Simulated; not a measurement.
Basis-set extrapolation for CH₈SSi₂ (`[SiH3][SiH2]CS`) (PBE0-D4/def2-TZVP geometry, frozen core). Multiplicity 1, RHF reference.

```csv
,def2-TZVPP,def2-QZVPP
HF,-1017.962720,-1017.994023
MP2 correlation,-0.610787,-0.656175
CCSD(T) correlation,-0.709515,not run
```

Energies in hartree. Use E(X) = E(∞) + A·exp(−7.88·√X) for Hartree–Fock and E(X) = E(∞) + B·X^(−2.97) for correlation, with X = 3 and 4, and add CCSD(T) minus MP2 of the smaller set to the MP2 limit.

Task: What is the CCSD(T) energy at the basis-set limit?

Result: HF limit: -1017.994023 + (-0.031303) × 0.13774 = -1017.99833. MP2 limit: -0.656175 + (-0.045388) × 0.74074 = -0.68980. Higher-order term: -0.709515 − (-0.610787) = -0.09873. Total: -1018.78686 hartree, 300.9 kJ/mol below CCSD(T)/def2-TZVPP.

Wall times of runs on this molecule (12 atoms): PBE0-D4/def2-TZVPP single point, 2 s; CCSD(T)/def2-TZVPP single point, 53 s. They ran on 4 threads of Intel Xeon Platinum 8581C. The hosts were shared, so the times are rough. The program was a development build.
